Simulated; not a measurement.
The curium ion Cm4+, configuration [Rn] 5f6 (the NIST ground configuration). All-electron calculation, Dirac Kohn-Sham, PBE, spin-unpolarised, spherical densities, point nucleus; open shells fill j = l - 1/2 first. Program: a radial shooting solver on a logarithmic mesh with Libxc functionals.

Unscreened Slater integrals over Kohn-Sham orbitals (cm^-1). Large and small components are both included. Empty in this configuration: 5f7/2.

| integral | value |
|---|---|
| F0(5f5/2,5f5/2) | 174590 |
| F2(5f5/2,5f5/2) | 87382 |
| F4(5f5/2,5f5/2) | 57203 |
| F0(5f5/2,6p3/2) | 135120 |
| F2(5f5/2,6p3/2) | 58706 |
| G2(5f5/2,6p3/2) | 35882 |
| G4(5f5/2,6p3/2) | 27095 |
| F0(5f5/2,6p1/2) | 148730 |
| G2(5f5/2,6p1/2) | 49982 |
| F0(5f5/2,6s1/2) | 158150 |
| G3(5f5/2,6s1/2) | 49222 |
| F0(5f5/2,5f7/2) | 172630 |
| F2(5f5/2,5f7/2) | 86342 |
| F4(5f5/2,5f7/2) | 56490 |
| G2(5f5/2,5f7/2) | 86225 |
| G4(5f5/2,5f7/2) | 56427 |
| G6(5f5/2,5f7/2) | 41460 |
| F0(6p3/2,6p3/2) | 118530 |
| F2(6p3/2,6p3/2) | 65298 |
| F0(6p3/2,6p1/2) | 125790 |
| G2(6p3/2,6p1/2) | 64580 |
| F0(6p3/2,6s1/2) | 130260 |
| G1(6p3/2,6s1/2) | 76794 |
| F0(6p3/2,5f7/2) | 134340 |
| F2(6p3/2,5f7/2) | 59225 |
| G2(6p3/2,5f7/2) | 37307 |
| G4(6p3/2,5f7/2) | 27996 |
| F0(6p1/2,6p1/2) | 135380 |
| F0(6p1/2,6s1/2) | 141470 |
| G1(6p1/2,6s1/2) | 97705 |
| F0(6p1/2,5f7/2) | 147650 |
| G4(6p1/2,5f7/2) | 37393 |
| F0(6s1/2,6s1/2) | 148760 |
| F0(6s1/2,5f7/2) | 156830 |
| G3(6s1/2,5f7/2) | 50028 |
| F0(5f7/2,5f7/2) | 170740 |
| F2(5f7/2,5f7/2) | 85391 |
| F4(5f7/2,5f7/2) | 55850 |
| F6(5f7/2,5f7/2) | 41026 |

The calculation behind this took 0.18 s of wall time on one thread (processor not recorded).
